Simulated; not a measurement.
Reaction: H4SiO (hydroxysilane, SMILES O[SiH3]) → H3SiO (SMILES O[SiH2], doublet) + H (doublet) (the H-Si bond breaks)
Each species at its own B3LYP-D3(BJ)/def2-TZVP minimum.

Quantity: bond dissociation energy (enthalpy at 298 K, B3LYP-D3(BJ) rigid-rotor harmonic-oscillator terms), in kcal/mol. Open shells are spin-unrestricted; no spin-orbit coupling. CBS(X,Y): correlation extrapolated as X^-3, Hartree-Fock from the larger set (Q,5: extrapolated as (X+1)exp(-9√X)). A bracket is a step between two methods taken in the basis named. The functionals are non-relativistic, so their misses hold any scalar relativity. Double hybrids freeze cores in their MP2 part. 'core' is core correlation in cc-pwCVTZ (1s frozen past Ne), 'X2C' scalar relativity in cc-pVTZ-DK, both at CCSD(T). For partners of very few electrons the exact lower level stands in for a higher one.

CCSD(T)/CBS(cc-pV(Q+d)Z,cc-pV(5+d)Z) + [CCSDT(Q) - CCSD(T)]/cc-pV(T+d)Z + core + X2C gives 92.9 kcal/mol.

Question: What does PBE/def2-TZVPD give here, and how do the other levels compare?

Answer: PBE gives 85.6 kcal/mol, 7.3 kcal/mol below it. Differences of the others: B3LYP/def2-TZVPD -2.5; PBE0/def2-TZVPD -5.6; wB97M-V/def2-TZVPD -0.1; B2PLYP/def2-TZVPD -2.7; CCSD(T)/CBS(cc-pV(Q+d)Z,cc-pV(5+d)Z) + core + X2C 0.1 kcal/mol. Nearer than PBE: B3LYP/def2-TZVPD, PBE0/def2-TZVPD, wB97M-V/def2-TZVPD, B2PLYP/def2-TZVPD, CCSD(T)/CBS(cc-pV(Q+d)Z,cc-pV(5+d)Z) + core + X2C.
